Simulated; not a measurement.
Species: neutral roentgenium. Configuration: [Rn] 5f14 6d10 7p1 (a chosen configuration; the ground configuration is not known). All-electron calculation, scalar-relativistic Kohn-Sham, PBE, spin-polarised, spherical densities, point nucleus; open shells are filled with parallel spins first (spin-orbit coupling, left out, can overturn this in heavy ions). Program: a radial shooting solver on a logarithmic mesh with Libxc functionals. Some entries of the table are withheld. Estimate them.

orbital  occ.  eigenvalue (eV)  <1/r> (bohr^-1)
1s up       1        -188953.4            187.6
1s down     1        -188953.4            187.6
2s down     1        -38303.87            44.08
2s up       1        -38303.87            44.08
2p up       3        -28726.99            30.99
2p down     3        -28726.98            30.99
3s up       1        -10227.61            15.64
3s down     1        -10227.61            15.64
3p up       3        -7675.401            12.12
3p down     3        -7675.399            12.12
3d up       5        -6143.636            10.92
3d down     5        -6143.636            10.92
4s up       1        -2901.007            6.814
4s down     1        -2901.006            6.814
4p up       3        -2077.488            5.501
4p down     3        -2077.487            5.501
4d up       5        -1494.518            4.923
4d down     5        -1494.516            4.923
4f up       7        -949.0599            4.565
4f down     7        -949.0588            4.565
5s up       1        -741.9273            3.213
5s down     1        -741.9260            3.213
5p up       3        -469.7158            2.612
5p down     3        -469.7145            2.612
5d up       5        -258.6962            2.227
5d down     5        -258.6932            2.227
6s up       1        -129.9306            1.446
6s down     1        -129.9278            1.446
5f up       7         -65.5355            1.779
5f down     7         -65.5319            1.779
6p down     3         -58.6151            1.096
6p up       3         -58.6101            1.096
6d up       5              (1)           0.7114
6d down     5              (2)           0.7171
7p up       1              (3)              (4)

Answer. 
(1) 6d up eigenvalue (eV): -8.7434
(2) 6d down eigenvalue (eV): -8.6143
(3) 7p up eigenvalue (eV): -2.1507
(4) 7p up <1/r> (bohr^-1): 0.2836

Time and hardware: the calculation behind this took 0.56 s (wall time) on one thread (processor not recorded).
